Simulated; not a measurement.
`CCCNC` + `[OH][Ta]([OH])([OH])([F])[F]` → `C[O][Ta]([OH])([OH])([F])[F]` + `CCCN`  (substitution at a C–N bond)

Isolated molecules relaxed with PBE0-D4/def2-TZVP; ΔE leaves out vibrations. CBS: MP2 limit from def2 TZ/QZ plus the TZ coupled-cluster correction, frozen cores. DFT in def2-TZVPP. Elements past krypton have def2 core potentials. For Ta outer-core shells are correlated without core-valence functions, which leaves a few kJ/mol of doubt a bond. Each species was taken in one conformer, which may not be the lowest.

```tsv
level	ΔE (kJ/mol)
B2PLYP	0.1
HF/def2-QZVPP	-2.7
```

(1) What does CCSD(T)/CBS give? (Estimate.)

Largest T1 diagnostic among the species: 0.018.

## Answers

(1) Computed: +6.4 kJ/mol. The listed levels differ from it by -6.3, -9.1 kJ/mol.

The D4 term adds +5.3 kJ/mol with B3LYP and +2.8 kJ/mol with PBE0; it sums over pairs of atoms, weighted by their polarisabilities, and B3LYP, whose exchange is more repulsive, gets the larger term. In def2-TZVPP, CCSD(T) changes the Hartree–Fock value by +5.8 kJ/mol (the triples alone add −0.3 kJ/mol) and MP2 changes it by +8.5 kJ/mol.

CCSD(T)/CBS has its own doubt, a few kJ/mol and more with outer-core shells, so smaller differences from it don't rank the levels.

B3LYP here is the variant with VWN-RPA as its local correlation; programs differ in this.

Wall-clock times of runs on species here (9 to 16 atoms): PBE0-D4/def2-TZVPP single point (4 runs), 1.9 to 6 s each on 2 to 4 threads, plus one NVIDIA H100 GPU for one of the runs; PBE0-D4/def2-TZVP vibrational analysis (2 runs), 1.7 to 2.6 min each on 4 threads. They ran on various AMD EPYC, Arm Neoverse and Intel Xeon processors. The hosts and some GPUs were shared with other jobs. The program was a development build.
